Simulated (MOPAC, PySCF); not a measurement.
C3H3Br, SMILES `BrC=C=C`, neutral singlet in the gas phase. 

Cartesian coordinates (Å):
```xyz
7

C     -1.3723    -0.0755    -0.0071
C     -0.0722    -0.1018     0.0047
C      1.2207    -0.1302     0.0164
Br     2.2796     1.4649    -0.0569
H     -1.9285    -0.1125    -0.9373
H     -1.9433    -0.0158     0.9129
H      1.8160    -1.0291     0.0672
```
Charge 0, spin multiplicity 1.

All levels are single points at this geometry (B3LYP-D3(BJ)/def2-TZVP); Pople sets use spherical d functions. Orbital energies aren't observables, and empty levels follow the basis.

HF/STO-3G in PySCF gives gap (eV) = 14.53.

Estimate the gap (eV) from each of these levels: ωB97X-D3(BJ)/def2-TZVP in PySCF; B3LYP/3-21G in PySCF; BP86/6-31G* in PySCF; HF/3-21G in PySCF; PM7 in MOPAC.


```json
[
 {"level": "ωB97X-D3(BJ)/def2-TZVP in PySCF", "gap (eV)": "10.65"},
 {"level": "B3LYP/3-21G in PySCF", "gap (eV)": "5.84"},
 {"level": "BP86/6-31G* in PySCF", "gap (eV)": "4.06"},
 {"level": "HF/3-21G in PySCF", "gap (eV)": "12.83"},
 {"level": "PM7 in MOPAC", "gap (eV)": "9.52"}
]
```
